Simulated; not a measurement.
PBE against CCSD(T) for GaHF, multiplicity 2. Each level is taken at its own relaxed geometries (where no basis is named, def2-TZVP; correlated levels with the program's default frozen cores; DFT functionals carry a dispersion term only where D3 is named; B3LYP without a tag has the VWN-RPA local term).

The structure compared is the lowest at CCSD(T) among those that both levels reach and that pass the checks made (modes over 15 cm⁻¹, clear bonding, no singlet with degenerate open orbitals and, where defined, T1 under 0.022 for singlets or 0.03 for open shells and <S²> within 0.1 of the pure value). Its geometry at CCSD(T):

```xyz
3

Ga     0.0419     0.0000    -0.6082
H      1.3930     0.0000     0.2520
F     -1.4349     0.0000     0.3561
```
Charge 0, spin multiplicity 2.

```
quantity                               B3LYP/6-31G*  HF/6-31G*     HF         PBE  r2SCAN    MP2  CCSD(T)
-------------------------------------  ------------  ---------  -----  ----------  ------  -----  -------
mean F–Ga bond (Å)                            1.770      1.744  1.748  (withheld)   1.766  1.764    1.764
mean Ga–H bond (Å)                            1.637      1.607  1.598  (withheld)   1.607  1.584    1.602
highest mode (cm⁻¹)                            1579       1810   1855  (withheld)    1704   1861     1766
harmonic zero-point energy (kcal/mol)          3.95       4.47   4.49  (withheld)    4.12   4.42     4.25
```

### Question
Estimate the withheld PBE values from the levels shown.

### Answer

- mean F–Ga bond (Å), PBE: 1.792
- mean Ga–H bond (Å), PBE: 1.631
- highest mode (cm⁻¹), PBE: 1612
- harmonic zero-point energy (kcal/mol), PBE: 3.88

PBE − CCSD(T): mean F–Ga bond (Å) +0.028; mean Ga–H bond (Å) +0.029; highest mode (cm⁻¹) -155; harmonic zero-point energy (kcal/mol) -0.38.

The ab initio and DFT runs are unrestricted. Only some starts were tried; other isomers or loose complexes may lie lower. Modes are matched by rank, not by symmetry. 

CCSD(T) is a level with limits of its own, so these are differences from it and not errors. Atoms up to krypton are treated without relativity. Differences are taken before rounding.
Like structures have the same bonds, angles within 12° and torsions within 30°; open shells and d-metal species must also agree within 0.045 Å and 12 % in the top mode, and such a diatomic may not be both longer by over 0.015 Å and stiffer by over 3 % at one level, to screen out the grossest mismatches of electronic state.
Bonds are judged by distance (1.2 times the sum of covalent radii, 1.32 for bridging hydrogen, 1.5 where pieces are held stiffly; atoms across a flat four-ring of two O, N, S or halogen bridges, and doubly bridged s-block atoms, are not joined).
